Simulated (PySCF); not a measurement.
## Worked example: the barrier

An elementary step of C2H8AlN, singlet (C₂H₈AlN ([CH3][Al]([CH3])[NH2]) → CH₄AlN ([CH3][Al][NH]) + CH₄; bonds formed: C2–H4; bonds broken: Al1–C2, N3–H4). “Start” is the structure reached by relaxing down from the saddle towards the reactants; PBE0-D4/def2-TZVP structures. The saddle:

```
atom    x (Å)    y (Å)    z (Å)
 Al1  -0.1715  -0.6315  -0.2624
  C2   0.4663   0.7325   1.3283
  N3  -0.0893  -1.8900   0.8545
  H4   0.2858  -0.5432   1.4421
  C5  -0.4468   0.3306  -1.9281
  H6  -0.3881   1.4062   1.2086
  H7   1.3252   1.1230   0.7732
  H8   0.7421   0.7804   2.3850
  H9  -0.2143  -2.8770   0.9979
 H10  -1.2094   1.1066  -1.8197
 H11  -0.7734  -0.3544  -2.7142
 H12   0.4733   0.8166  -2.2653
```

Program: PySCF 2.14 with density fitting (its default auxiliary sets; JK sets also for MP2 and CCSD(T)). Basis: def2-TZVPP and def2-QZVPP. Cores are frozen in the correlated methods.

Energies in eV:

| quantity | saddle | start |
| --- | --- | --- |
| Hartree–Fock, triple zeta (X = 3) | -10251.48680 | -10255.41622 |
| Hartree–Fock, quadruple zeta (X = 4) | -10251.87994 | -10255.80365 |
| MP2 correlation, X = 3 | -18.71784 | -17.89907 |
| MP2 correlation, X = 4 | -19.89067 | -19.05606 |
| CCSD(T) correlation, X = 3 | -20.55434 | -19.83773 |

**Question.** Work out the barrier at the basis limit: extrapolate Hartree–Fock as E(X) = E∞ + A exp(−7.88 √X) and the MP2 correlation as E(X) = E∞ + B X^−2.97 (the exponents that Neese and Valeev fitted for def2-TZVPP and QZVPP), then add CCSD(T) − MP2 in triple zeta.

**Answer.** Each step is linear, so take the differences first (saddle − start): Hartree–Fock 3.92942 (X = 3) and 3.92371 (X = 4); MP2 correlation -0.81877 and -0.83461; CCSD(T) correlation -0.71661.
Two points give E∞ = E(4) + w [E(4) − E(3)], with w = 1/(exp(7.88 (2 − √3)) − 1) = 0.1377 for Hartree–Fock and w = 1/((4/3)^2.97 − 1) = 0.7407 for the correlation.
Hartree–Fock: 3.92371 + 0.1377 × (-0.00571) = 3.9229 eV.
MP2 correlation: -0.83461 + 0.7407 × (-0.01584) = -0.8463 eV.
CCSD(T) − MP2: -0.71661 − (-0.81877) = 0.1022 eV.
Sum: 3.9229 + (-0.8463) + 0.1022 = 3.1788 eV, or 73.30 kcal/mol. Plain CCSD(T) in triple zeta gives 3.2128 eV, so the larger basis shifts the result by -0.0340 eV.

The T1 diagnostic stays at or below 0.020.

Labels in which every atom is bracketed show which atoms are joined, not bond orders.

For scale, one of the runs: CCSD(T)/def2-TZVPP, 247 basis functions, launched by `OMP_NUM_THREADS=4 python run.py`. Hardware: 4 CPU threads of an Intel Xeon, shared host. Wall time 23 min; peak host memory 4.7 GiB.
